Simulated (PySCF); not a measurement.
Spectra and structures to be paired. Method: TDDFT B3LYP/def2-SVPD, vertical, gas phase, core orbitals frozen in the response (PySCF 2.14.0, density-fitted response routines). Geometries: GFN2-xTB; one conformer of each isolated species. Triplets are in the Tamm–Dancoff approximation.

A. `O(CP(CP)C)C`
B. `C[Si@@H](C#N)O[SiH3]`
C. `COc1cn(C)nn1`
D. `CO[Si@@H]([SiH3])C#N`
E. `CS[C@](C)(F)[SiH3]`

Lowest singlet levels (six at most, fewer where fewer were computed) with oscillator strengths:

1. 221 nm (f 0.015); 216 nm (f 0.020); 210 nm (f 0.032); 205 nm (f 0.037); 202 nm (f 0.065); 196 nm (f 0.035); T1 5.06 eV
2. 234 nm (f 0.000); 218 nm (f 0.011); 204 nm (f 0.012); 197 nm (f 0.002); 193 nm (f 0.012); 185 nm (f 0.003); T1 4.94 eV
3. 205 nm (f 0.017); 196 nm (f 0.005); 180 nm (f 0.024); 180 nm (f 0.002); 177 nm (f 0.010); 174 nm (f 0.027); T1 5.59 eV
4. 221 nm (f 0.091); 220 nm (f 0.005); 210 nm (f 0.014); 194 nm (f 0.005); 180 nm (f 0.009); 178 nm (f 0.000); T1 4.03 eV
5. 186 nm (f 0.002); 178 nm (f 0.001); 173 nm (f 0.001); 170 nm (f 0.042); 167 nm (f 0.001); 164 nm (f 0.022); T1 5.98 eV

Question: Match each spectrum to its molecule.

Answer: 1 = A, 2 = E, 3 = D, 4 = C, 5 = B.
- A: S1 at 5.62 eV, HOMO→LUMO (90%); Löwdin shares by element: HOMO phosphorus 48%, oxygen 17%, carbon 8% or more (atoms not listed hold the other 28%); LUMO phosphorus 29%, carbon 19% or more (atoms not listed hold the other 52%); HOMO -6.23 and LUMO 0.26 eV.
- B: S1 at 6.68 eV, HOMO→LUMO (93%); Löwdin shares by element: HOMO oxygen 30%, silicon 23%, carbon 14% or more (atoms not listed hold the other 32%); LUMO silicon 31%, carbon 20% or more, nitrogen 19% (atoms not listed hold the other 30%); HOMO -8.67 and LUMO -0.93 eV.
- C: S1 at 5.61 eV, HOMO→LUMO (94%); Löwdin shares by element: HOMO carbon 36% or more, oxygen 25%, nitrogen 15% or more (atoms not listed hold the other 24%); LUMO nitrogen 62%, carbon 16% or more (atoms not listed hold the other 21%); HOMO -6.40 and LUMO -0.36 eV; point group Cs, 1 of its 6 listed states under f = 0.0005.
- D: S1 at 6.04 eV, HOMO→LUMO (96%); Löwdin shares by element: HOMO oxygen 33%, silicon 29%, hydrogen 11% or more (atoms not listed hold the other 26%); LUMO silicon 40%, carbon 19% or more, nitrogen 17% (atoms not listed hold the other 23%); HOMO -8.49 and LUMO -1.40 eV.
- E: S1 at 5.31 eV, HOMO→LUMO (94%); Löwdin shares by element: HOMO sulfur 70%, carbon 17% or more; LUMO sulfur 34%, silicon 17%, carbon 12% or more, hydrogen 5% or more (atoms not listed hold the other 32%); HOMO -6.43 and LUMO 0.02 eV.
A and C have S1 within 0.02 eV of each other; their strongest listed levels stand at 6.14 eV (f 0.065) and 5.61 eV (f 0.091).

Cost: 5 timed runs behind this (TDDFT B3LYP/def2-SVPD; inputs of 13 to 19 atoms) needed 25 to 93 s of wall time each (median 44 s), on one thread of various Arm Neoverse and Intel Xeon processors (where recorded). Some hosts were shared, so the times are rough.
